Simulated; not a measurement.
```yaml
crystal:
  periodic: [false, false, false]
  atoms:
    - {symbol: Al, position_ang: [-0.209062, -0.362021, 1.214975]}
    - {symbol: Al, position_ang: [0.209063, 0.362040, -1.214979]}
    - {symbol: As, position_ang: [-1.954563, 0.517480, -0.182165]}
    - {symbol: As, position_ang: [1.954552, -0.517498, 0.182169]}
basis:
  gaussian: {orbitals: def2-TZVP, initial_orbitals: start.molden}
hamiltonian: {xc: pbe}
correlation: {method: rpa}
scf: {omitted_lower_state_checks: [starts]}
```

The file start.molden holds the orbitals of an earlier run on this structure, at another level or in another basis.

```sh
$ dft run in.yaml --threads 4 --pin off --events-out ev --progress --plain --max-ram 4787MiB
```

Output, abridged:

```
Functional definition: PBE
1113 factors; integrals over basis functions are off by at most 1.1e-3 eV
mean field evaluation 1: about -134851.6318 eV, gradient 1.4e1 eV
mean field evaluation 2: about -134851.7731 eV, gradient 2.4e-1 eV
mean field evaluation 4: about -134851.7643 eV, gradient 1.5e-2 eV
mean field evaluation 8: about -134851.7643 eV, gradient 1.3e-6 eV
mean field -134851.76434131 eV, -4955.7109337344 hartree, gradient 2.8e-6 eV, S^2 0.000000; 0 other end points of the search recorded, 0 dependent functions left out; unrestricted orbitals would lower it
mean field evaluation 16: about -134757.9111 eV, gradient 1.5e0 eV
28 core orbitals not correlated: weight in the atoms' cores, before any rotation towards them, 1.000 or more for the frozen orbitals, at most 0.000 for the correlated occupied ones
reference -134755.08801286 eV, -4952.1581441934 hartree; 18, 18 occupied and 124, 124 virtual orbitals, 1113 factors
Error: the energy between an occupied orbital and the lowest state that it is excited into in its spin channel is -0.0530 eV and must be positive: a state without a gap has no random-phase energy
```

Problem. Can the result of this run be used?

Solution. No. The run stopped with an error. The reference has no gap: an occupied orbital lies above an empty one, and the correlation energy can't be formed.

Run time: the run behind this (4 atoms in its input) lasted 7.5 s of wall time on 4 threads of Intel Xeon Platinum 8259CL. The host was shared with other jobs. The program was a development build.
